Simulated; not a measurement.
Reactions of CH$_{6}$BNO, SMILES `CB(N)O`.

Program: an electronic-structure code. Geometries: PBE0-D4/def2-TZVP. ΔE: electronic, gas phase. CCSD(T)/CBS is the MP2 limit (def2-TZVPP, def2-QZVPP) plus CCSD(T) − MP2 in def2-TZVPP, frozen cores. Small cases extrapolate CCSD(T) itself. Functionals use def2-TZVPP. Elements past krypton have def2 core potentials. For Br, Ga, Ge, In, Se outer-core shells are correlated without core-valence functions, which leaves a few kJ/mol of doubt a bond. Scalar relativity is left out up to krypton. Each species was taken in one conformer, which may not be the lowest.

```csv
reaction,r2SCAN-D4 (eV),ωB97M-V (eV),CCSD(T)/CBS(def2) (eV)
`CB(N)O` + `[CH3][GeH2][Cl]` → `CB(C)O` + `[NH2][GeH2][Cl]`,0.86,0.87,0.87
`CB(N)O` + `NC1(O)C=N1` → `CNC1(O)C=N1` + `NBO`,0.81,0.77,0.77
`CB(N)O` + H₂O → `CB(O)O` + NH₃,-0.17,-0.16,-0.14
`CB(N)O` + CH₃OH → `COB(N)O` + CH₄,-1.27,-1.24,-1.22
`CB(N)O` + `[CH3][GaH][NH]CF` → `NB(O)NCF` + `[CH3][GaH][CH3]`,-0.07,-0.09,-0.05
`CB(N)O` + `C[O][In]([OH])[Br]` → `CB(N)Br` + `C[O][In]([OH])[OH]`,1.46,1.47,1.41
`CB(N)O` + H₂ → `CBO` + NH₃,0.96,0.92,0.90
`CB(N)O` + H₂ → `NBO` + CH₄,-0.25,-0.26,-0.26
`CB(N)O` + `BN[SiH2]F` → `BN(C)[SiH2]F` + `NBO`,0.83,0.81,0.80
`CB(N)O` + H₂Se → `CB(O)[SeH]` + NH₃,0.45,0.50,0.42
```

Largest T1 diagnostic: 0.017, for `C[O][In]([OH])[OH]`.

Extrapolated directly: `CB(N)O` + H₂O → `CB(O)O` + NH₃; `CB(N)O` + H₂ → `NBO` + CH₄.

Wall times of runs on species here (2 to 12 atoms): PBE0-D4/def2-TZVPP single point (25 runs), 0.05 to 6 s each; PBE0-D4/def2-TZVP vibrational analysis (20 runs), 0.15 s to 3.3 min each. They ran on 2 to 4 threads of various AMD EPYC, Arm Neoverse and Intel Xeon processors (where recorded). Some hosts were shared with other jobs. The program was a development build.
